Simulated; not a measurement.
One change: `C=CN[SiH2]S` becomes `C=CNCF`.

PBE0-D4/def2-TZVP geometries, multiplicity 1. Each molecule was computed in one conformer, which needn't be the lowest.

| property | `C=CN[SiH2]S` |
| --- | --- |
| LUMO energy (B3LYP/def2-TZVPP) / eV | 0.07 |
| size of the dipole moment (PBE/def2-TZVPP) / D | 0.46 |
| size of the dipole moment (ωB97M-V/def2-TZVPP) / D | 0.51 |
| LUMO energy (ωB97M-V/def2-TZVPP) / eV | 2.06 |
| LUMO energy (PBE0/def2-TZVPP) / eV | 0.36 |
| HOMO energy (ωB97M-V/def2-TZVPP) / eV | -8.47 |

(1) What does the change do to each property? (An estimate is asked.)

Answers

(1) Computed: 
```tsv
property	`C=CNCF`	shift
LUMO energy (B3LYP/def2-TZVPP) / eV	0.37	0.30
size of the dipole moment (PBE/def2-TZVPP) / D	2.11	1.65
size of the dipole moment (ωB97M-V/def2-TZVPP) / D	2.14	1.63
LUMO energy (ωB97M-V/def2-TZVPP) / eV	2.43	0.37
LUMO energy (PBE0/def2-TZVPP) / eV	0.63	0.27
HOMO energy (ωB97M-V/def2-TZVPP) / eV	-8.61	-0.14
```

With PBE0 the HOMO falls by 0.10 eV and the LUMO rises by 0.27 eV, so the gap widens by about 0.37 eV. PBE moves the HOMO by -0.06 eV and ωB97M-V by -0.14 eV. Dipoles are sizes alone; their direction can turn.

B3LYP here is the variant with VWN-RPA as its local correlation; programs differ in this.

Positive LUMOs are unbound, so they and the gaps depend on the basis.

Wall-clock times of runs on species here (11 to 12 atoms): PBE0-D4/def2-TZVPP single point (2 runs), 1.9 to 3.9 s each; wB97M-V/def2-TZVPP single point (2 runs), 7.5 to 15 s each; PBE0-D4/def2-TZVP relaxation (2 runs), 19 to 35 s each; PBE0-D4/def2-TZVP vibrational analysis, 3.3 min. They ran on 4 threads of Arm Neoverse V2 (where recorded). Some hosts were shared with other jobs. The program was a development build.
